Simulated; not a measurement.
Cl2H5NSi2 (`N[Si]([SiH3])(Cl)Cl`). The species carries charge 0 and has multiplicity 1.

```json
{"atom": "N1", "x (Å)": "-0.7572", "y (Å)": "-0.8444", "z (Å)": "1.4024"}
{"atom": "Si2", "x (Å)": "-0.5115", "y (Å)": "0.4622", "z (Å)": "0.3458"}
{"atom": "Si3", "x (Å)": "1.0076", "y (Å)": "-0.0548", "z (Å)": "-1.3456"}
{"atom": "Cl4", "x (Å)": "-2.3593", "y (Å)": "0.9201", "z (Å)": "-0.4215"}
{"atom": "Cl5", "x (Å)": "0.1790", "y (Å)": "2.1761", "z (Å)": "1.2771"}
{"atom": "H6", "x (Å)": "0.0275", "y (Å)": "-1.2738", "z (Å)": "1.8670"}
{"atom": "H7", "x (Å)": "-1.5947", "y (Å)": "-0.8916", "z (Å)": "1.9619"}
{"atom": "H8", "x (Å)": "0.4656", "y (Å)": "-1.1430", "z (Å)": "-2.1992"}
{"atom": "H9", "x (Å)": "2.2812", "y (Å)": "-0.5068", "z (Å)": "-0.7225"}
{"atom": "H10", "x (Å)": "1.2617", "y (Å)": "1.1562", "z (Å)": "-2.1655"}
```

(1) What are the harmonic wavenumbers in cm⁻¹ at PBE0-D4/def2-TZVP (finite differences of forces, unscaled)? (Estimate.)

(2) Is this a minimum?

(3) Give the ideal-gas thermochemistry at 298.15 K and 1 bar (rigid rotor, harmonic oscillator; point group C1, symmetry number 1).

## Answers

(1) Computed: 91, 101, 116, 164, 206, 230, 262, 397, 402, 498, 517, 549, 574, 832, 867, 904, 932, 936, 1572, 2217, 2235, 2245, 3592, 3690.

(2) Yes, all 24 modes are real.

(3) Zero-point energy 144.3 kJ/mol; H(298) − E = 170.1 kJ/mol; entropy 389.9 J/(mol·K), of which translation 171.0, rotation 121.3, vibration 97.6; G(298) − E = 53.9 kJ/mol. Modes under 100 cm⁻¹ are hindered rotations or soft bends, so the harmonic entropy is rough.

Wall-clock times of runs on this molecule (10 atoms): PBE0-D4/def2-TZVP relaxation, 2.2 min; PBE0-D4/def2-TZVP vibrational analysis, 3.1 min. They ran on 4 threads of Arm Neoverse V1. The hosts were shared, so the times are rough. The program was a development build.
